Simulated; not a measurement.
The numbers below are computed, except where a source is named.
Trend from Ac+ to Lr+: ionisation energy by Delta-SCF between NIST ground configurations, and size. Code: a radial shooting solver on a logarithmic mesh with Libxc functionals. Model: Dirac Kohn-Sham, PBE, spin-unpolarised, spherical densities, point nucleus; open shells fill j = l - 1/2 first.

Ac+: configuration [Rn] 7s2; IE (eV) 11.918; NIST (eV) 11.75; kind semi-emp.; -e(HOMO) (eV) 9.258 (7s1/2); outermost 7s1/2; <r> outermost (bohr) 3.94; r at 0.001 e/bohr^3 (bohr) 5.15
Th+: configuration [Rn] 6d1 7s2; IE (eV) 11.864; NIST (eV) 12.1; kind exp.; -e(HOMO) (eV) 9.805 (6d3/2); outermost 7s1/2; <r> outermost (bohr) 3.73; r at 0.001 e/bohr^3 (bohr) 5.09
Pa+: configuration [Rn] 5f2 7s2; IE (eV) 12.652; NIST (eV) 11.9; kind semi-emp.; -e(HOMO) (eV) 9.657 (5f5/2); outermost 7s1/2; <r> outermost (bohr) 3.77; r at 0.001 e/bohr^3 (bohr) 5.03
U+: configuration [Rn] 5f3 7s2; IE (eV) 11.958; NIST (eV) 11.6; kind exp.; -e(HOMO) (eV) 9.892 (7s1/2); outermost 7s1/2; <r> outermost (bohr) 3.70; r at 0.001 e/bohr^3 (bohr) 4.98
Np+: configuration [Rn] 5f4 6d1 7s1; IE (eV) 10.235; NIST (eV) 11.5; kind semi-emp.; -e(HOMO) (eV) 8.138 (6d3/2); outermost 7s1/2; <r> outermost (bohr) 3.72; r at 0.001 e/bohr^3 (bohr) 4.73
Pu+: configuration [Rn] 5f6 7s1; IE (eV) 11.682; NIST (eV) 11.5; kind semi-emp.; -e(HOMO) (eV) 8.198 (5f5/2); outermost 7s1/2; <r> outermost (bohr) 3.79; r at 0.001 e/bohr^3 (bohr) 4.58
Am+: configuration [Rn] 5f7 7s1; IE (eV) 11.850; NIST (eV) 11.7; kind semi-emp.; -e(HOMO) (eV) 7.865 (5f7/2); outermost 7s1/2; <r> outermost (bohr) 3.73; r at 0.001 e/bohr^3 (bohr) 4.54
Cm+: configuration [Rn] 5f7 7s2; IE (eV) 10.910; NIST (eV) 12.4; kind semi-emp.; -e(HOMO) (eV) 10.488 (7s1/2); outermost 7s1/2; <r> outermost (bohr) 3.48; r at 0.001 e/bohr^3 (bohr) 4.81
Bk+: configuration [Rn] 5f9 7s1; IE (eV) 12.170; NIST (eV) 11.9; kind semi-emp.; -e(HOMO) (eV) 9.085 (5f7/2); outermost 7s1/2; <r> outermost (bohr) 3.63; r at 0.001 e/bohr^3 (bohr) 4.46
Cf+: configuration [Rn] 5f10 7s1; IE (eV) 12.327; NIST (eV) 12.0; kind semi-emp.; -e(HOMO) (eV) 9.353 (7s1/2); outermost 7s1/2; <r> outermost (bohr) 3.59; r at 0.001 e/bohr^3 (bohr) 4.43
Es+: configuration [Rn] 5f11 7s1; IE (eV) 12.483; NIST (eV) 12.2; kind semi-emp.; -e(HOMO) (eV) 9.466 (7s1/2); outermost 7s1/2; <r> outermost (bohr) 3.54; r at 0.001 e/bohr^3 (bohr) 4.39
Fm+: configuration [Rn] 5f12 7s1; IE (eV) 12.641; NIST (eV) 12.4; kind semi-emp.; -e(HOMO) (eV) 9.580 (7s1/2); outermost 7s1/2; <r> outermost (bohr) 3.50; r at 0.001 e/bohr^3 (bohr) 4.36
Md+: configuration [Rn] 5f13 7s1; IE (eV) 12.799; NIST (eV) 12.4; kind semi-emp.; -e(HOMO) (eV) 9.695 (7s1/2); outermost 7s1/2; <r> outermost (bohr) 3.45; r at 0.001 e/bohr^3 (bohr) 4.33
No+: configuration [Rn] 5f14 7s1; IE (eV) 12.960; NIST (eV) 12.93; kind theory; -e(HOMO) (eV) 9.813 (7s1/2); outermost 7s1/2; <r> outermost (bohr) 3.41; r at 0.001 e/bohr^3 (bohr) 4.30
Lr+: configuration [Rn] 5f14 7s2; IE (eV) 14.819; NIST (eV) 14.54; kind theory; -e(HOMO) (eV) 11.473 (7s1/2); outermost 7s1/2; <r> outermost (bohr) 3.18; r at 0.001 e/bohr^3 (bohr) 4.56

Reference values: NIST Atomic Spectra Database (exp. = measured, semi-emp. = semi-empirical, theory = theoretical value adopted there). Spin polarisation and multiplet splitting are left out, so open shells lie too high by an amount that depends on their filling.

Beside tabulated values, note that spin-unpolarised runs miss the spin-polarisation part of the exchange energy of open shells.

Run times: 30 timed runs behind this took 0.19 to 0.22 s of wall time each (median 0.21 s), on one thread (processor not recorded).
